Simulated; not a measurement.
The numbers below are computed, except where a source is named.
Problem. Species: Ra71+. Configuration: [Ne] 3s2 3p5 (the NIST ground configuration). Code: a radial shooting solver on a logarithmic mesh with Libxc functionals. Model: non-relativistic Kohn-Sham, PBE, spin-polarised, spherical densities, point nucleus; open shells are filled with parallel spins first (spin-orbit coupling, left out, can overturn this in heavy ions); relativity is left out, which matters for an element this heavy. Some entries of the table are withheld. Estimate them.

orbital  occ.  eigenvalue (Ry)  r(max) (bohr)  <1/r> (bohr^-1)
1s up       1        -7167.533        0.01141            87.45
1s down     1        -7167.229        0.01141            87.46
2s up       1        -1576.107            (1)            20.92
2s down     1        -1575.902            (2)            20.93
2p up       3        -1541.646            (3)            20.91
2p down     3        -1541.340            (4)            20.91
3s up       1        -647.0758         0.1600            8.839
3s down     1        -646.2797         0.1600            8.834
3p up       3        -633.4850            (5)            8.794
3p down     2        -632.6543            (6)            8.792

Solution. 
(1) 2s up r(max) (bohr): 0.06150
(2) 2s down r(max) (bohr): 0.06150
(3) 2p up r(max) (bohr): 0.04762
(4) 2p down r(max) (bohr): 0.04762
(5) 3p up r(max) (bohr): 0.1493
(6) 3p down r(max) (bohr): 0.1493

The calculation behind this needed 0.09 s on one thread (processor not recorded).
